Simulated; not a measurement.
C2H8OSi (SMILES OCC[SiH3]) moved off its minimum; all values from the program, cores frozen in correlated methods.
(charge 0, multiplicity 1)
```xyz
12

O      2.33407    -0.85573     0.27362
C      0.80649    -0.41510     0.62042
C      0.27913     0.37610    -0.39238
Si    -1.77598     0.57243     0.00414
H      2.57036    -0.03073     0.26186
H      0.41938    -1.61284     0.61633
H      0.69400    -0.12644     1.58540
H      0.24179    -0.15042    -1.55330
H      0.76987     1.23518    -0.33513
H     -1.75413     1.30731     1.32650
H     -2.24393     1.51285    -1.23079
H     -2.38481    -0.72724    -0.18490
```

```csv
level,largest force (eV/Å),on atom,rms difference from CCSD(T)/cc-pV(T+d)Z (eV/Å),dipole (D)
HF/def2-TZVPP,11.74,C2,0.495,3.17
PBE/def2-TZVPP,9.60,C2,0.270,2.58
r2SCAN/def2-TZVPP,9.85,C2,0.183,2.70
B3LYP/def2-TZVPP,9.96,C2,0.159,2.80
wB97M-V/def2-TZVPP,10.27,C2,0.084,2.84
MP2/cc-pV(T+d)Z,10.32,C2,0.085,2.72
CCSD(T)/cc-pV(T+d)Z,10.38,C2,0.000,2.66
```

The differences count from one level among others, with limits of its own. Forces at CCSD(T)/cc-pV(T+d)Z (eV/Å):

| atom | Fx | Fy | Fz |
|---|---|---|---|
| O1 | -5.099 | -5.396 | 1.297 |
| C2 | 2.609 | -9.952 | -1.395 |
| C3 | -5.854 | -2.951 | -4.771 |
| Si4 | 2.682 | 2.297 | -2.038 |
| H5 | 3.494 | 7.341 | -0.415 |
| H6 | 0.371 | 3.271 | 0.070 |
| H7 | 0.246 | 1.379 | 2.952 |
| H8 | 0.587 | 1.573 | 3.379 |
| H9 | 1.653 | 4.398 | -0.706 |
| H10 | -0.596 | -0.515 | -0.387 |
| H11 | 0.239 | -0.976 | 1.628 |
| H12 | -0.333 | -0.471 | 0.388 |
